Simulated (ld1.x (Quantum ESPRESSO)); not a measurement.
## Building the RRKJ potential for curium (PBE, non-relativistic).

* Element: curium (Cm)
* Generator: ld1.x (Quantum ESPRESSO) 7.5
* Type: norm-conserving RRKJ (Kleinman–Bylander form)
* Functional: PBE
* Relativity: non-relativistic
* Frozen core: [Rn]
* Valence charge: 10
* Reference configuration: 5f7 6d1 7s1 7p1
* Partial waves: 7p (bound): rc 4.20 bohr; 6d (bound): rc 2.20 bohr; 5f (bound): rc 1.50 bohr; 7s (bound): rc 4.00 bohr
* Local potential: the s channel
* Core correction: a·sin(br)/r model core inside 1.55 bohr
* rho0: 0.005

All-electron outer shells of the reference configuration (PBE, non-relativistic, ld1.x):

| shell | level (eV) | outermost node (bohr) | outermost maximum (bohr) |
| --- | --- | --- | --- |
| 6s | -40.55 | 0.83 | 1.43 |
| 6p | -25.27 | 0.86 | 1.57 |
| 5f | -15.85 | 0.39 | 0.87 |
| 6d | -4.48 | 0.98 | 2.11 |
| 7s | -4.10 | 1.89 | 3.85 |
| 7p | -1.89 | 2.16 | 4.88 |

Results:

```
Cutoffs needed           : 100 Ry and 140 Ry (the cutoffs (Ry, on a coarse ladder) from which the occupation-weighted sum of valence levels, in a spherical-Bessel basis at the reference potential, stays within 10 and 1 mRy of its value at 400 Ry)
Ghost test               : no extra level below or beside the all-electron valence levels (p, d, f, s tested) (spherical-Bessel basis up to 400 Ry, 20 bohr box)
Largest excitation error : -880 meV (all-electron minus pseudo) for 5f6 6d2 7s1 7p0, out of 7 test configurations
```

Generation and tests took about 2.6 s on one core of a shared server CPU.
